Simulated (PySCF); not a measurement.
Here is a job for PySCF.
```python
from pyscf import gto, scf, cc

mol = gto.M(
    atom='''
S     1.58430704   -0.26785357    0.12175310
C     0.08573192   -0.03360156    0.03376535
S    -1.49657898    0.30561906   -0.18982270
H    -1.91804046   -0.40263843    0.88652151
''',
    basis='def2-svp',
    charge=1,
    verbose=4,
)

mf = scf.RHF(mol)
mf.kernel()

mycc = cc.CCSD(mf)
mycc.diis_space = 3
mycc.kernel()
print('E(CCSD) = %.10f' % mycc.e_tot)
```

Q: What does this run give for the MP2 correlation energy, number of basis functions, nuclear repulsion energy, SCF-reference Mulliken (on the basis functions themselves) charges in atom order, SCF-reference HOMO energy, T1 diagnostic?

A: 
* **MP2 correlation energy**: -0.4122 Eh
* **number of basis functions**: 55
* **nuclear repulsion energy**: 117.5931 Eh
* **SCF-reference Mulliken (on the basis functions themselves) charges in atom order**: S1 0.42, C2 0.08, S3 0.30, H4 0.20
* **SCF-reference HOMO energy**: -16.98 eV
* **T1 diagnostic**: 0.012
